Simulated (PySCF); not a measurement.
**Peak assignment**

Atom-mapped SMILES (the numbers label the heavy atoms): `[CH2:1]=[CH:2][n:3]1[n:4][n:5][c:6]([C:7]([CH3:8])=[O:9])[c:10]1[SiH3:11]` (H(Xn): hydrogen on atom n). Ha(C1) is cis to N3; Hb(C1) is trans to N3.

Computed data (PySCF 2.14): GIAO PBE0/pcSseg-1 shieldings, GFN2-xTB structure. No solvent model, non-relativistic, a single conformation, rapidly exchanging positions averaged.

Chemical shifts δ = σref − σ; 13C (σref 186.93), 1H (σref 31.72) against TMS, all at this level.

(1) Assign these signals to the numbered atoms. 13C{1H} NMR (computed): δ 201.0 (C), 162.0 (C), 145.3 (C), 135.1 (CH), 114.2 (CH2), 28.6 (CH3).

(2) Assign these signals to the numbered atoms. 1H NMR (400 MHz, computed): δ 7.64 (m, 1H), 7.18 (m, 1H), 5.60 (m, 1H), 4.59 (s, 3H), 2.91 (s, 3H).

Results:

(1) 
```tsv
δ (ppm)	atoms	environment	reason
201.0	C7	ketone carbonyl carbon	low-lying n→π* states of the double bond to the heteroatom give a large paramagnetic term (-263 ppm)
162.0	C6	substituted aromatic carbon next to a ring nitrogen	–
145.3	C10	substituted aromatic carbon next to a ring nitrogen	–
135.1	C2	alkene CH	the olefinic region
114.2	C1	terminal =CH2 carbon	an sp2 carbon of a C=C bond
28.6	C8	methyl carbon α to a carbonyl	α to the electron-withdrawing carbonyl group
```

(2) 
| δ (ppm) | atoms | environment | reason |
| --- | --- | --- | --- |
| 7.64 | H(C2) | hydrogen on an alkene CH | olefinic region |
| 7.18 | Ha(C1) | hydrogen on a terminal =CH2 carbon | attached to an sp2 carbon and in the plane of the double bond |
| 5.60 | Hb(C1) | hydrogen on a terminal =CH2 carbon | – |
| 4.59 | H(Si11) | hydrogen on a silicon bonded to C | – |
| 2.91 | H(C8) | hydrogen on a methyl carbon α to a carbonyl | α to C=O |

Shifts are as computed. Against solution values, carbons near 30 ppm lie about +3 ppm off and those near 130 ppm about +5 ppm. Of 1211 compounds with measured shifts, 218 miss one by over three times the rms of a fit or turn the order of signals round; such compounds aren't used in these exercises. Multiplicities follow the n + 1 count of equivalent neighbours, as no J values were calculated; m marks all less simple cases, F and P coupling included.

The PBE0/pcSseg-1 NMR shielding run behind this (20 atoms in its input) took 52 s of wall time on one thread (processor not recorded).
